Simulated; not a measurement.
A nudged elastic band was laid between two geometries of BClFH2N + BrH (8 atoms, charge 0, multiplicity 1).

Computed with an electronic-structure code, RKS B3LYP-D4/def2-SVP.

```yaml
movable_images: 7
climbing_image: yes
spring: 5.0 eV/Å²
optimiser: quadratic models (default)
start_path: through a guess of the saddle point
force_threshold: 0.03 eV/Å
iteration_limit: 60
end_points: relaxed
```

Initial state:

```xyz
8
Properties=species:S:1:pos:R:3
B 0.035 -0.360 0.188
N -0.011 -0.174 1.580
H -0.836 -0.388 2.127
H 0.839 -0.069 2.125
F 1.184 -0.222 -0.462
Cl -1.430 -0.742 -0.725
Br -0.809 3.277 1.396
H -0.471 1.879 1.488
```

Final state:

```xyz
8
Properties=species:S:1:pos:R:3
B -0.096 0.533 0.192
N -0.187 0.139 1.778
H -0.259 -0.878 1.888
H 0.647 0.475 2.270
F 1.062 -0.023 -0.254
Cl -1.611 -0.180 -0.568
Br -0.045 2.561 0.208
H -1.010 0.574 2.204
```

**Question.** Which bonds break or form, and what moves?

**Answer.** Bonds broken: Br7–H8. Bonds formed: B1–Br7, N2–H8. BClFH2N + BrH becomes BBrClFH3N.

**Question.** Give the energies along the band, and the barrier.

**Answer.** The run converged. The highest image is number 3 of 0 to 8, 14.7 kcal/mol above the first end and 24.0 kcal/mol above the last; the last end lies 9.3 kcal/mol below the first. A vibrational analysis at the climbing image gives one clearly imaginary mode, 727i cm⁻¹: a first-order saddle point. The orbitals stay closed-shell, which can raise the energy where a bond breaks towards radicals; this wasn't checked here.

```tsv
image	path coordinate (Å)	energy (kcal/mol)	Br7–H8 (Å)	B1–Br7 (Å)	N2–H8 (Å)
0	0.00	0.0	1.44	3.92	2.11
1	0.48	0.3	1.44	3.60	2.07
2	0.96	4.3	1.49	3.15	1.73
3	1.44	14.7	1.79	2.84	1.22
4	1.93	4.3	2.05	2.36	1.06
5	2.42	-7.0	2.48	2.07	1.03
6	2.91	-8.2	2.73	2.03	1.02
7	3.40	-8.9	2.83	2.03	1.02
8	3.89	-9.3	2.98	2.03	1.02
```

**Question.** What is the geometry of the highest image?

**Answer.** 
```xyz
8
Properties=species:S:1:pos:R:3:forces:R:3
B -0.075 0.022 0.212 0.00 0.01 0.02
N -0.093 0.104 1.721 0.00 0.00 0.00
H -0.836 -0.420 2.186 0.00 0.00 0.00
H 0.816 -0.063 2.161 0.00 -0.01 0.00
F 1.105 0.091 -0.363 0.00 0.00 -0.01
Cl -1.484 -0.596 -0.620 -0.01 -0.01 -0.01
Br -0.600 2.766 0.715 0.00 -0.01 0.00
H -0.331 1.295 1.706 -0.01 0.01 -0.01
```

**Question.** What are the harmonic wavenumbers there?

**Answer.** 727i, 97, 137, 285, 324, 358, 403, 584, 717, 884, 930, 1181, 1347, 1395, 1469, 1582, 3484, 3587 cm⁻¹.

The run took 9.8 min on 2 threads of Arm Neoverse N1, with other jobs on the host, peak memory 0.29 GiB.
